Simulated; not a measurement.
Reaction (ligand exchange at the Sn–C bond): `CO[C](=N)[SnH3]` + `CCN` → `CC[NH][SnH3]` + `COC=N`

Isolated molecules relaxed with PBE0-D4/def2-TZVP; ΔE leaves out vibrations. CCSD(T)/CBS is the MP2 limit (def2-TZVPP, def2-QZVPP) plus CCSD(T) − MP2 in def2-TZVPP, frozen cores. DFT in def2-TZVPP. B3LYP here is the variant with VWN-RPA as its local correlation; programs differ in this. def2 core potentials past Kr. For Sn outer-core shells are correlated without core-valence functions, which leaves a few kJ/mol of doubt a bond. One conformer a species, not always the lowest.

```json
{"level": "B3LYP-D4", "ΔE (kJ/mol)": "-24.0"}
{"level": "ωB97X-V", "ΔE (kJ/mol)": "-25.7"}
{"level": "ωB97M-V", "ΔE (kJ/mol)": "-23.8"}
{"level": "B3LYP", "ΔE (kJ/mol)": "-24.1"}
{"level": "HF/def2-TZVPP", "ΔE (kJ/mol)": "-34.5"}
{"level": "SCS-MP2/def2-TZVPP", "ΔE (kJ/mol)": "-28.9"}
{"level": "CCSD(T)/def2-TZVPP", "ΔE (kJ/mol)": "-24.4"}
{"level": "SCS-MP2/def2-QZVPP", "ΔE (kJ/mol)": "-30.9"}
```

(1) What does CCSD(T)/CBS give? (Estimate.)

Largest T1 diagnostic among the species: 0.014.

## Answers

(1) The program gave: -27.5 kJ/mol. The listed levels differ from it by 3.5, 1.8, 3.7, 3.4, -7.0, -1.4, 3.1, -3.4 kJ/mol.

From PBE to PBE0 (25 % exact exchange), in def2-TZVPP and without D4, ΔE moves by −3.2 kJ/mol. In def2-TZVPP, CCSD(T) changes the Hartree–Fock value by +10.1 kJ/mol (the triples alone add +1.7 kJ/mol) and MP2 changes it by +7.2 kJ/mol.

CCSD(T)/CBS has its own doubt, a few kJ/mol and more with outer-core shells, so smaller differences from it don't rank the levels.

Wall times of runs on species here (9 to 13 atoms): PBE0-D4/def2-TZVPP single point (4 runs), 1.2 to 7 s each; B97M-V/def2-TZVPP single point (3 runs), 3.3 to 12 s each; MP2/def2-QZVPP single point (4 runs), 8.5 to 56 s each; CCSD(T)/def2-TZVPP single point (4 runs), 19 s to 9.5 min each. They ran on 2 to 4 threads of various AMD EPYC and Arm Neoverse processors (where recorded). Some hosts were shared, and the program was a development build.
